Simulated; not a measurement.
A set of 12 reactions (group exchange), with CCSD(T)/CBS values in kJ/mol:

| reaction | ΔE |
| --- | --- |
| `FC(F)(F)[SiH2]Cl` + `F/C=C/F` → `F/C=C(\F)C(F)(F)F` + `[SiH3]Cl` | -1.2 |
| `CCC(=O)CC(C)=O` + `CC=C(C)C` → `CC(=O)CCC=C(C)C` + `CCC=O` | 28.6 |
| `CO[SiH2]N` + `C[SiH3]` → `CO[SiH2]C[SiH3]` + NH₃ | 55.1 |
| `[TeH]C1[O][AlH][SiH2]1` + `C#CS` → `SC#C[TeH]` + `C1[O][AlH][SiH2]1` | -2.0 |
| `CCCBO` + `OB[SiH3]` → `OBB[SiH3]` + `CCCO` | 240.8 |
| `F[Si@H]1N[C@@H]1[SiH3]` + `C#CCC` → `C#CCC[SiH3]` + `F[SiH]1CN1` | 16.9 |
| `[O]=[Ta]([OH])([OH])[F]` + CH₄ → `[CH3][Ta](=[O])([OH])[OH]` + H–F | 176.2 |
| `C[CH2][In]([F])[F]` + `C/C(Cl)=C/F` → `C/C(F)=C(/C)Cl` + `[CH3][In]([F])[F]` | -36.3 |
| `CNC[SeH]` + `[CH3][Al]([OH])[F]` → `[OH][Al]([F])[CH2][SeH]` + `CNC` | 0.4 |
| `CC(=N)[SeH]` + `NCF` → `NC(F)[SeH]` + `CC=N` | 40.0 |
| `[Cl][Al]([Cl])[Br]` + CH₄ → `[CH3][Al]([Cl])[Br]` + HCl | 151.1 |
| `[Cl][GeH2][I]` + `CC(C)O[SiH2]Cl` → `Cl[SiH2][O][GeH2][Cl]` + `CC(C)I` | -6.4 |

Program: an electronic-structure code. Geometries: PBE0-D4/def2-TZVP. ΔE: electronic, gas phase. CCSD(T)/CBS is the MP2 limit (def2-TZVPP, def2-QZVPP) plus CCSD(T) − MP2 in def2-TZVPP, frozen cores. This one scheme is used for every species. Double bonds are as drawn, so ΔE can hold a change between cis and trans. Functionals use def2-TZVPP. B3LYP here is the variant with VWN-RPA as its local correlation; programs differ in this. Elements past krypton have def2 core potentials. For Br, Ge, I, In, Se, Ta, Te outer-core shells are correlated without core-valence functions, which leaves a few kJ/mol of doubt a bond. Scalar relativity is left out up to krypton. Each species was taken in one conformer, which may not be the lowest. Close contacts that the SMILES don't draw, and that count in the energies: Se···Al 2.74 Å in `[OH][Al]([F])[CH2][SeH]`.

Problem. Give the mean, mean absolute and largest difference (level minus CCSD(T)/CBS, kJ/mol) for: PBE-D4, r2SCAN-D4, PBE0-D4, B3LYP-D4, ωB97M-V, PBE, r2SCAN, B3LYP, HF/def2-TZVPP, MP2/def2-TZVPP, SCS-MP2/def2-TZVPP, SCS-MP2/def2-QZVPP, MP2/CBS(def2), CCSD/CBS(def2). (Estimate.)

Solution. The program gave:
```
             level  mean  mean absolute  largest
            PBE-D4   0.9            5.7     14.8
         r2SCAN-D4   2.2            6.1     20.0
           PBE0-D4   0.0            4.8     16.4
          B3LYP-D4   2.6            4.7     16.4
           ωB97M-V   1.1            4.2     12.7
               PBE   1.0            6.4     16.6
            r2SCAN   2.3            6.3     21.1
             B3LYP   2.8            7.1     22.1
     HF/def2-TZVPP   1.8           10.3     27.4
    MP2/def2-TZVPP   0.3            3.4     10.4
SCS-MP2/def2-TZVPP   0.0            3.7     -8.4
SCS-MP2/def2-QZVPP   0.7            3.2      6.8
     MP2/CBS(def2)   1.5            2.8     10.3
    CCSD/CBS(def2)   0.0            1.5      2.6
```

The largest T1 diagnostic in the set is 0.020, for `[O]=[Ta]([OH])([OH])[F]` (customary mark 0.02).

CCSD(T)/CBS is a level of theory with its own doubt, and the functionals carry their triple-zeta basis error, so these figures describe this set and don't rank the functionals.

Wall-clock times of runs on species here (2 to 23 atoms): PBE-D4/def2-TZVPP single point (47 runs), 0.2 to 11 s each on 2 to 8 threads, plus one NVIDIA H100 GPU for 4 of the runs; B3LYP-D4/def2-TZVPP single point (47 runs), 0.25 to 18 s each on 2 to 8 threads, plus one NVIDIA H100 GPU for 4 of the runs; B97M-V/def2-TZVPP single point (35 runs), 0.45 to 17 s each on 2 to 8 threads, plus one NVIDIA H100 GPU for one of the runs; CCSD(T)/def2-QZVPP single point (9 runs), 0.75 s to 2.2 min each on 2 threads, plus one NVIDIA H100 GPU for 3 of the runs; PBE0-D4/def2-TZVP relaxation (47 runs), 0.65 s to 2.9 min each on 2 to 8 threads, plus one NVIDIA H100 GPU for 6 of the runs; PBE0-D4/def2-TZVP vibrational analysis (34 runs), 1.2 s to 3.7 min each on 2 to 8 threads. They ran on various AMD EPYC, Arm Neoverse and Intel Xeon processors (where recorded). Some hosts and some GPUs were shared, and the program was a development build.
